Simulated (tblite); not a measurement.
Species: C9H9ClO.
Geometry (GFN2-xTB, Å), atoms numbered from 1 in this order:
```xyz
20
C9H9ClO angstrom
C     -2.2443   -0.9546   -0.7262
C     -0.8317   -0.6038   -0.3863
C      0.2003   -1.4899   -0.6756
C      1.5139   -1.1938   -0.3748
C      1.8211    0.0214    0.2340
C      3.1711    0.4379    0.5953
O      3.5007    1.4580    1.1132
Cl     4.4364   -0.7497    0.1962
C      0.7862    0.9159    0.5273
C     -0.5305    0.6207    0.2265
C     -1.6151    1.5992    0.5529
H     -2.8631   -0.9582    0.1705
H     -2.3007   -1.9352   -1.1912
H     -2.6654   -0.2195   -1.4114
H     -0.0329   -2.4334   -1.1474
H      2.2971   -1.8966   -0.6089
H      1.0397    1.8538    0.9993
H     -1.2002    2.4870    1.0216
H     -2.3414    1.1540    1.2318
H     -2.1464    1.8978   -0.3500
```

Calculated harmonic vibrations of the isolated species, GFN2-xTB (tblite), most abundant isotopes, no scaling. Errors from tens to a few hundred cm⁻¹ against measured bands are possible. One conformer, not necessarily the lowest.

Harmonic wavenumbers (cm⁻¹): 27.4, 89.0, 118.9, 152.4, 169.0, 188.5, 262.0, 278.5, 306.7, 366.8, 404.3, 442.2, 483.1, 489.8, 530.7, 630.8, 634.5, 678.9, 765.7, 789.0, 827.0, 884.7, 918.9, 977.0, 1009.5, 1020.2, 1023.7, 1032.2, 1130.6, 1178.9, 1206.9, 1262.3, 1283.0, 1340.0, 1398.2, 1407.8, 1409.2, 1468.5, 1474.2, 1483.0, 1483.2, 1488.2, 1567.3, 1591.5, 1785.9, 3003.1, 3006.3, 3016.4, 3021.1, 3051.8, 3056.8, 3081.3, 3089.7, 3112.5.

A = 2182, B = 544.8, C = 438.3 MHz; mass 168.034 u (most abundant isotopes); point group Cs, symmetry number 1.

Task: What is the zero-point energy?

Result: ½Σν̃ = 33450 cm⁻¹ = 95.64 kcal/mol.

Task: Entropy at 350 K, 1 bar (ideal gas, RRHO, classical rotation)?

Result: Translation 42.09, rotation 31.28, vibration 38.34: S = 111.7 cal/(mol K).

Task: And Cp and H(350 K) − H(0)?

Result: Cp = 47.88 cal/(mol K), of which vibrations give 39.93 (their classical limit is 54 R = 107.3); H(350 K) − H(0) = 9.83 kcal/mol without the zero-point energy, 7.05 from vibrations.

Task: How do the functions run with temperature in this model?

Result: 
```json
{"T (K)": "150", "S (cal/(mol K))": "81.8", "Cp (cal/(mol K))": "25.6", "H − H(0) (kcal/mol)": "2.46", "G − H(0) (kcal/mol)": "-9.81", "ln q(vib)": "3.38"}
{"T (K)": "250", "S (cal/(mol K))": "97.5", "Cp (cal/(mol K))": "36.9", "H − H(0) (kcal/mol)": "5.59", "G − H(0) (kcal/mol)": "-18.79", "ln q(vib)": "6.26"}
{"T (K)": "298.15", "S (cal/(mol K))": "104.5", "Cp (cal/(mol K))": "42.3", "H − H(0) (kcal/mol)": "7.49", "G − H(0) (kcal/mol)": "-23.66", "ln q(vib)": "7.65"}
{"T (K)": "400", "S (cal/(mol K))": "118.4", "Cp (cal/(mol K))": "53.0", "H − H(0) (kcal/mol)": "12.36", "G − H(0) (kcal/mol)": "-35.02", "ln q(vib)": "10.60"}
{"T (K)": "600", "S (cal/(mol K))": "143.2", "Cp (cal/(mol K))": "69.5", "H − H(0) (kcal/mol)": "24.70", "G − H(0) (kcal/mol)": "-61.24", "ln q(vib)": "16.29"}
{"T (K)": "900", "S (cal/(mol K))": "174.6", "Cp (cal/(mol K))": "84.9", "H − H(0) (kcal/mol)": "48.07", "G − H(0) (kcal/mol)": "-109.08", "ln q(vib)": "24.29"}
```

q(vib) and H(0) count from the zero-point level.

Task: Which modes carry the vibrational entropy at 350 K?

Result: 27.4 cm⁻¹: 6.33; 89.0 cm⁻¹: 4.00; 118.9 cm⁻¹: 3.43; 152.4 cm⁻¹: 2.95; 169.0 cm⁻¹: 2.75; 188.5 cm⁻¹: 2.54 cal/(mol K); the other 48 give 16.34 together.

Hindered rotation and anharmonicity are outside this model. Other conformers, if any are populated, would add a mixing term that is left out.
